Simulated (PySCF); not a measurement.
# Levels of Th⁶¹⁺ from EOM-EA-GCCSD

Reference: closed-shell Th⁶²⁺, [Ar] 3d10; one electron is added. Calculated with PySCF 2.14, two-component X2C-1e with screened spin-orbit coupling, an even-tempered Gaussian basis (17 s from 7 bohr⁻², ratio 2.6; 15 p from 9.1 bohr⁻², ratio 2.6; 10 d from 9.1 bohr⁻², ratio 2.6; 5 f from 9.3 bohr⁻², ratio 2.8); frozen [Ar]; the 96 highest virtual spinors dropped; of the others 70 kept and the rest restored at second order. No Breit or QED terms. Binding energies in eV.

| level | Koopmans | second order | EOM-CCSD |
| --- | --- | --- | --- |
| 4s1/2 | 4309.2 | 4310.8 | 4310.7 |
| 4p1/2 | 4168.0 | 4169.6 | 4169.6 |
| 4p3/2 | 3871.6 | 3872.9 | 3872.9 |

Electric-dipole lines between these computed levels:

| lower | upper | ΔE (eV) | vacuum wavelength (nm) |
| --- | --- | --- | --- |
| 4s1/2 | 4p1/2 | 141.17 | 8.782 |
| 4s1/2 | 4p3/2 | 437.85 | 2.832 |

For comparison, the ionisation energy of Th⁶¹⁺ is 4313 ± 4 eV (semi-empirical (NIST evaluation); NIST Atomic Spectra Database, ionization energies).

The PySCF run behind this took 11 s on one thread of Arm Neoverse V2. The host was shared with other jobs. Work shared with other runs, such as the integrals, isn't counted.
